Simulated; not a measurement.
Reactions of C2H5GeNS (`C#[C][GeH]([NH2])[SH]`).

Isolated molecules relaxed with PBE0-D4/def2-TZVP; ΔE leaves out vibrations. CBS: MP2 limit from def2 TZ/QZ plus the TZ coupled-cluster correction, frozen cores. This one scheme is used for every species. Elements past krypton have def2 core potentials. For Ge, Te outer-core shells are correlated without core-valence functions, which leaves a few kJ/mol of doubt a bond. Scalar relativity is left out up to krypton. One conformer a species, not always the lowest.

Q: Order these by ΔE at CCSD(T)/CBS, lowest first. (Best estimate.)
A. `C#[C][GeH]([NH2])[SH]` + `[CH3][GeH2][TeH]` → `[NH2][GeH]([SH])[TeH]` + `C#[C][GeH2][CH3]`
B. `C#[C][GeH]([NH2])[SH]` + `C#CO` → `[NH2][GeH]([OH])[SH]` + `C#CC#C`
C. `C#[C][GeH]([NH2])[SH]` + `CCCO` → `C#[C][GeH2][NH2]` + `OCCCS`
D. `C#[C][GeH]([NH2])[SH]` + `COC(=O)OC` → `[CH3][GeH]([NH2])[SH]` + `C#COC(=O)OC`

A: B (-1.29 eV), A (-0.03 eV), D (+0.70 eV), C (+1.07 eV).

Largest T1 diagnostic: 0.014, for `C#COC(=O)OC`.

Wall times of runs on species here: PBE0-D4/def2-TZVP vibrational analysis (10 runs), 10 s to 2.4 min each. They ran on 2 to 4 threads of various AMD EPYC, Arm Neoverse and Intel Xeon processors (where recorded). Some shared hosts; development build.
